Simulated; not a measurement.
Relaxation of Cl$_{2}$FHInO (6 atoms, charge 0, multiplicity 2), to a largest force component of 0.03 eV/Å in at most 50 steps.

These are results of UHF/def2-SVP, not measurements.

```xyz
6
Properties=species:S:1:pos:R:3
In -0.054 -0.226 -0.304
Cl -0.078 -0.062 3.335
O 1.518 -0.340 -1.506
H 2.353 -0.623 -1.163
Cl -2.093 0.208 -1.438
F -0.012 0.092 4.891
```

Problem. Where does it end, and by what steps?

Solution. It did not converge within its limit. The force dipped under the threshold on the way, but the program's further checks kept it going. After 49 steps the energy has fallen by 0.282 eV; F6 moved furthest, 2.57 Å.

```tsv
step	energy less start (eV)	largest force component (eV/Å)	accepted
0	0.0000	2.000	yes
2	-0.0706	0.561	yes
4	-0.0949	0.091	yes
6	-0.0998	0.128	yes
8	-0.1064	0.357	yes
10	-0.1160	0.332	no
12	-0.1178	0.339	yes
14	-0.1242	0.054	yes
16	-0.1140	0.967	no
18	-0.1271	0.383	yes
20	-0.1304	0.197	yes
22	-0.1416	0.100	yes
24	-0.1454	0.310	no
26	-0.1502	0.152	yes
28	-0.1398	0.942	no
30	-0.1585	0.086	yes
32	-0.1663	0.721	no
34	-0.1774	0.226	yes
36	-0.1940	0.393	yes
38	-0.2198	0.392	yes
40	-0.2470	0.472	yes
42	-0.2742	0.148	yes
44	-0.2798	0.101	yes
46	-0.2807	0.116	yes
48	-0.2574	0.965	no
49	-0.2825	0.174	yes
```

```xyz
6
Properties=species:S:1:pos:R:3
In 0.008 -1.067 -0.265
Cl -0.394 0.621 3.365
O 1.507 0.175 -0.701
H 2.366 -0.182 -0.856
Cl -2.100 0.046 -0.142
F 0.247 -0.545 2.416
```

Time of the run: 100 s on 2 threads of Arm Neoverse V2 (shared host), peak memory 0.28 GiB.
